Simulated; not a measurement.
Reactions of AlFH3Sb, SMILES `[F][AlH][SbH2]`.

Computed with an electronic-structure code on PBE0-D4/def2-TZVP structures; ΔE is electronic, products minus reactants. CCSD(T)/CBS adds triple-zeta CCSD(T) − MP2 to the extrapolated MP2 energy (def2 sets, frozen cores). This one scheme is used for every species. DFT in def2-TZVPP. B3LYP here is the variant with VWN-RPA as its local correlation; programs differ in this. Elements past krypton have def2 core potentials. For Sb outer-core shells are correlated without core-valence functions, which leaves a few kJ/mol of doubt a bond. One conformer a species, not always the lowest.

```
                                                                       reaction  PBE-D4 (kJ/mol)  ωB97M-V (kJ/mol)  B3LYP-D4 (kJ/mol)  CCSD/CBS(def2) (kJ/mol)
              `[F][AlH][SbH2]` + `OC[SiH2]F` → `OC[SiH2][SbH2]` + `[F][AlH][F]`              -35               -29                -32                      -30
                    `[F][AlH][SbH2]` + `CBBO` → `O[BH][AlH][F]` + `C[BH][SbH2]`               62                61                 62                       60
        `[F][AlH][SbH2]` + `B[Si](O)(F)F` → `[BH2][AlH][SbH2]` + `O[Si](F)(F)F`               39                39                 43                       36
    `[F][AlH][SbH2]` + `[CH3][AlH][BH]N` → `[CH3][AlH][AlH][F]` + `N[BH][SbH2]`               19                26                 20                       19
                            `[F][AlH][SbH2]` + H₂O → `[OH][SbH2]` + `[F][AlH2]`               78                69                 66                       75
              `[F][AlH][SbH2]` + `CBC(C)N` → `C[CH](N)[SbH2]` + `C[BH][AlH][F]`              123               133                123                      128
                `[F][AlH][SbH2]` + `CS[SiH3]` → `[SiH3][SbH2]` + `C[S][AlH][F]`              -27               -26                -28                      -26
                            `[F][AlH][SbH2]` + HCl → `[Cl][SbH2]` + `[F][AlH2]`               10                 1                 -3                        5
        `[F][AlH][SbH2]` + `C=C(O)[SiH3]` → `C=C([SiH3])[O][AlH][F]` + `[SbH3]`              -61               -78                -82                      -74
`[F][AlH][SbH2]` + `[BH2][AlH][CH2]OC` → `CO[CH2][AlH][F]` + `[BH2][AlH][SbH2]`                6               -10                 -9                      -17
```

(1) Give the CCSD(T)/CBS values in the same order. (Estimate.)

Largest T1 diagnostic: 0.014, for `O[BH][AlH][F]`.

## Answers

(1) Computed: -33, 59, 37, 20, 76, 126, -26, 7, -72, -12 kJ/mol.

Wall times of runs on species here (2 to 15 atoms): PBE-D4/def2-TZVPP single point (29 runs), 0.25 to 5.5 s each on 2 to 4 threads; PBE0-D4/def2-TZVPP single point (29 runs), 0.2 to 6 s each on 2 to 4 threads; B97M-V/def2-TZVPP single point (24 runs), 0.55 to 75 s each on 2 to 4 threads; wB97M-V/def2-TZVPP single point (29 runs), 0.55 to 24 s each on 2 to 4 threads; CCSD(T)/def2-TZVPP single point (29 runs), 0.25 s to 15 min each on 2 to 4 threads, plus one NVIDIA H100 GPU for one of the runs; PBE0-D4/def2-TZVP vibrational analysis (24 runs), 0.8 s to 4.4 min each on 2 to 4 threads. They ran on various AMD EPYC, Arm Neoverse and Intel Xeon processors (where recorded). Some hosts and some GPUs were shared, and the program was a development build.
